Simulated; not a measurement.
Breaking the Sn1–H2 bond in FHSn (SMILES [F][SnH]) (multiplicity 1 held, fragments rigid). Energies count from the point at 1.793 Å.
Geometry at that point (charge 0, multiplicity 1):
```xyz
3

Sn    -0.091    -0.174     0.219
H     -1.035    -1.089    -1.000
F      0.620     1.086    -1.105
```

R- and RO- levels are restricted; in cc, def2 and unpolarised 6-31G sets they are followed outwards from rest. Active spaces are followed from a long bond inwards. Levels need not reach the same state.

Frozen-core correlation. Filled d and f shells under p-block atoms count as core.

The values were computed with an electronic-structure code. Values without a source in brackets are computed. In def2 rows elements past Kr take small-core potentials, without spin–orbit coupling.

R-PBE/def2-TZVPP gives 3.720 eV for the energy at R = 5.739 Å.

**Question.** Predict the shift from PBE, with its sign, for: R-r2SCAN/def2-TZVPP, R-wB97X-V/def2-TZVPP, R-MP2/def2-TZVPP, R-CCSD(T)/def2-TZVPP, SC-NEVPT2 on CASSCF(2,2)/def2-TZVPP, FIC-MRCISD+Q on CASSCF(2,2)/def2-TZVPP.

**Answer.** R-r2SCAN/def2-TZVPP 0.353; R-wB97X-V/def2-TZVPP 1.775; R-MP2/def2-TZVPP 0.242; R-CCSD(T)/def2-TZVPP -1.514; SC-NEVPT2 on CASSCF(2,2)/def2-TZVPP -1.064; FIC-MRCISD+Q on CASSCF(2,2)/def2-TZVPP -0.887 eV. 3 of 6 lie above PBE; the widest gap is to R-wB97X-V/def2-TZVPP. At this distance R-CCSD(T) falls below both multireference levels, which is a failure of restricted coupled cluster on a broken bond and not the bond's true energy.

Doubts at one or more of the structures used: a restricted determinant that unrestricted orbitals would lower (R-PBE/def2-TZVPP, R-r2SCAN/def2-TZVPP, R-wB97X-V/def2-TZVPP, R-MP2/def2-TZVPP, R-CCSD(T)/def2-TZVPP); other coupled-cluster roots lie near (R-CCSD(T)/def2-TZVPP); T1 above 0.05 (R-CCSD(T)/def2-TZVPP).
